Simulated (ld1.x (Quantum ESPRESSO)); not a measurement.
PBE RRKJ dataset for Ti (Z = 22), scalar-relativistic all-electron reference.

ld1.x (Quantum ESPRESSO) 7.5 input, shortened:

```
&input
   title='Ti', zed=22., rel=1, dft='PBE', iswitch=3,
   config='[Ar] 3d1 4s0 4p0'
 /
 &inputp
   pseudotype=2, tm=.false., lloc=1,
   nlcc=.false.
 /
3
4S  1  0   0.00   0.00  1.95  1.95  0.0
3D  3  2   1.00   0.00  2.50  2.50  0.0
4P  2  1   0.00   0.00  2.90  2.90  0.0
 &test
   configts(1)='3d1 4s0 4p0'
 /
```

All-electron outer shells of the reference configuration (PBE, scalar-relativistic, ld1.x):

| shell | level (eV) | outermost node (bohr) | outermost maximum (bohr) |
| --- | --- | --- | --- |
| 3p | -70.92 | 0.37 | 0.89 |
| 3d | -34.69 | – | 0.92 |
| 4s | -26.44 | 1.20 | 2.39 |
| 4p | -20.90 | 1.30 | 2.67 |

Question: Is a potential produced?

Answer: No. ld1.x (Quantum ESPRESSO) 7.5 stopped with "compute_chi: n is too large": the Bessel-function wave could not be built (negative determinant in compute_phi), and the routine for χ then failed on it.

Time and hardware: the calculation behind this lasted 0.09 s of wall time on one thread (processor not recorded).
